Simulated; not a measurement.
A set of 12 reactions (ligand exchange), with CCSD(T)/CBS values in kJ/mol:

```json
{"reaction": "`[F][Zn][CH2]BCl` + `CCNC` → `CCN(C)BCl` + `[CH3][Zn][F]`", "ΔE": "-112.7"}
{"reaction": "`[CH3][Ge]([F])([F])[Br]` + HCl → `[F][Ge]([F])([Cl])[Br]` + CH₄", "ΔE": "-50.8"}
{"reaction": "`C[SiH2]O` + `BN` → `BN[SiH2]C` + H₂O", "ΔE": "44.7"}
{"reaction": "`[CH3][GeH]([OH])[F]` + H₂Te → `[CH3][GeH]([OH])[TeH]` + H–F", "ΔE": "1.5"}
{"reaction": "`BC(F)F` + `N=CF` → `BN=CF` + `FCF`", "ΔE": "-133.0"}
{"reaction": "`[SiH3][Al]1[CH2][SiH2]1` + H–F → `[F][Al]1[CH2][SiH2]1` + SiH₄", "ΔE": "-160.8"}
{"reaction": "`C[Si](F)(F)[SiH3]` + `NC=O` → `O=CN[SiH3]` + `C[SiH](F)F`", "ΔE": "-64.6"}
{"reaction": "`OC(F)B([SiH3])Cl` + `N[SiH3]` → `[SiH3]N[SiH3]` + `OC(F)BCl`", "ΔE": "-68.6"}
{"reaction": "`[F][Al]([F])[SH]` + `C[SeH]` → `C[Se][Al]([F])[F]` + H₂S", "ΔE": "-3.9"}
{"reaction": "`FC[SiH2]F` + `C#CO` → `C#CO[SiH2]F` + `CF`", "ΔE": "-127.3"}
{"reaction": "`O[SiH](F)[SiH2]Cl` + `C[SiH](N)Cl` → `C[SiH](Cl)N[SiH2]Cl` + `O[SiH2]F`", "ΔE": "-84.5"}
{"reaction": "`[CH3][Sb]([NH2])[SiH3]` + `BOCO` → `BOCO[SiH3]` + `[CH3][SbH][NH2]`", "ΔE": "-51.9"}
```

Program: an electronic-structure code. Geometries: PBE0-D4/def2-TZVP. ΔE: electronic, gas phase. CBS: MP2 limit from def2 TZ/QZ plus the TZ coupled-cluster correction, frozen cores. Small cases extrapolate CCSD(T) itself. DFT in def2-TZVPP. def2 core potentials past Kr. For Br, Ge, Sb, Se, Te outer-core shells are correlated without core-valence functions, which leaves a few kJ/mol of doubt a bond. Scalar relativity is left out up to krypton. Each species was taken in one conformer, which may not be the lowest.

(1) Give the mean, mean absolute and largest difference (level minus CCSD(T)/CBS, kJ/mol) for: r2SCAN-D4, PBE0-D4, ωB97X-V, B2PLYP, PBE, r2SCAN, SCS-MP2/def2-TZVPP, CCSD/def2-TZVPP, CCSD(T)/def2-TZVPP, HF/def2-QZVPP, MP2/def2-QZVPP, SCS-MP2/def2-QZVPP, MP2/CBS(def2), CCSD/CBS(def2). (Estimate.)

The largest T1 diagnostic in the set is 0.016, for `NC=O` (customary mark 0.02).

CCSD(T)/CBS is a level of theory with its own doubt, and the functionals carry their triple-zeta basis error, so these figures describe this set and don't rank the functionals.

Results:

(1) Computed: 
```json
{"level": "r2SCAN-D4", "mean": "2.8", "mean absolute": "6.4", "largest": "-11.7"}
{"level": "PBE0-D4", "mean": "6.4", "mean absolute": "9.1", "largest": "19.9"}
{"level": "ωB97X-V", "mean": "3.0", "mean absolute": "5.5", "largest": "17.4"}
{"level": "B2PLYP", "mean": "-0.9", "mean absolute": "5.7", "largest": "14.6"}
{"level": "PBE", "mean": "10.1", "mean absolute": "13.6", "largest": "28.0"}
{"level": "r2SCAN", "mean": "3.2", "mean absolute": "7.0", "largest": "12.1"}
{"level": "SCS-MP2/def2-TZVPP", "mean": "-4.6", "mean absolute": "7.3", "largest": "-13.4"}
{"level": "CCSD/def2-TZVPP", "mean": "-0.1", "mean absolute": "4.0", "largest": "13.5"}
{"level": "CCSD(T)/def2-TZVPP", "mean": "0.1", "mean absolute": "2.2", "largest": "9.7"}
{"level": "HF/def2-QZVPP", "mean": "-4.6", "mean absolute": "17.2", "largest": "34.0"}
{"level": "MP2/def2-QZVPP", "mean": "-5.2", "mean absolute": "5.3", "largest": "-10.2"}
{"level": "SCS-MP2/def2-QZVPP", "mean": "-4.8", "mean absolute": "6.5", "largest": "-13.8"}
{"level": "MP2/CBS(def2)", "mean": "-5.1", "mean absolute": "5.1", "largest": "-11.0"}
{"level": "CCSD/CBS(def2)", "mean": "-0.2", "mean absolute": "2.1", "largest": "-4.0"}
```

Wall-clock times of runs on species here (2 to 15 atoms): PBE0-D4/def2-TZVPP single point (47 runs), 0.15 to 20 s each on 2 to 4 threads, plus one NVIDIA H100 GPU for 2 of the runs; r2SCAN-D4/def2-TZVPP single point (47 runs), 0.45 to 18 s each on 2 to 4 threads, plus one NVIDIA H100 GPU for 2 of the runs; CCSD(T)/def2-QZVPP single point (16 runs), 0.75 s to 5.7 min each on 2 to 4 threads, plus one NVIDIA H100 GPU for 3 of the runs; CCSD(T)/def2-TZVPP single point (45 runs), 0.25 s to 9.7 min each on 2 to 4 threads, plus one NVIDIA H100 GPU for 6 of the runs; PBE0-D4/def2-TZVP relaxation (47 runs), 0.6 s to 2.6 min each on 2 to 4 threads, plus one NVIDIA H100 GPU for 3 of the runs; PBE0-D4/def2-TZVP vibrational analysis (41 runs), 0.8 s to 4.7 min each on 2 to 4 threads, plus one NVIDIA H100 GPU for one of the runs. They ran on various AMD EPYC, Arm Neoverse and Intel Xeon processors (where recorded). Some hosts and some GPUs were shared with other jobs. The program was a development build.
